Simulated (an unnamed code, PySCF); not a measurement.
Energy difference 2 R1 → P1, each structure at its B3LYP-D3(BJ)/def2-SVP stationary point, reached from a drawn start (curvature not checked).
R1: H3O3Sn (SMILES [OH][Sn]([OH])[OH]), charge 0, multiplicity 2.
P1, H6O6Sn2 (charge 0, multiplicity 1):
```xyz
14

O     -2.162     1.502    -1.024
Sn    -1.391    -0.073    -0.084
O     -2.001    -1.689    -1.074
O     -2.248    -0.146     1.711
Sn     1.391     0.073     0.084
O      2.247     0.153    -1.711
O      2.165    -1.504     1.020
O      1.999     1.686     1.080
H     -2.766     1.981    -0.436
H     -2.492    -1.430    -1.869
H     -2.747    -0.972     1.811
H      2.747     0.978    -1.808
H      2.765    -1.984     0.428
H      2.492     1.425     1.873
```

P less R. No zero-point or thermal terms; singlets are restricted closed shells; open shells are unrestricted; no spin–orbit coupling. One arrangement of each flexible species, with no search for the lowest.

Correlated levels freeze the cores. In cc and def2 sets filled d and f shells under p-block atoms count as core. CBS(a, b) extrapolates the correlation energy as X⁻³ and adds the Hartree–Fock energy of set b.

Codes used: unnamed code; PySCF for the D3/D4 terms. No computed number here is a measurement. Elements past Kr take the def2 small-core potentials, without spin–orbit coupling.

PBE/def2-TZVPPD gives -1.843 eV for the reaction energy.

How do the other levels lie against it? Give each less PBE: PBE-D3(BJ)/def2-TZVPPD, r2SCAN/def2-TZVPPD, PBE0/def2-TZVPPD, wB97M-V/def2-TZVPPD, MP2/CBS(def2-TZVPPD, def2-QZVPPD), MP2/CBS(def2-TZVPPD, def2-QZVPPD) + ΔCCSD(T)/def2-SVPD.

PBE-D3(BJ)/def2-TZVPPD -0.086; r2SCAN/def2-TZVPPD -0.147; PBE0/def2-TZVPPD -0.291; wB97M-V/def2-TZVPPD -0.431; MP2/CBS(def2-TZVPPD, def2-QZVPPD) -0.652; MP2/CBS(def2-TZVPPD, def2-QZVPPD) + ΔCCSD(T)/def2-SVPD -0.620 eV. 0 of 6 lie above PBE; the widest gap is to MP2/CBS(def2-TZVPPD, def2-QZVPPD).
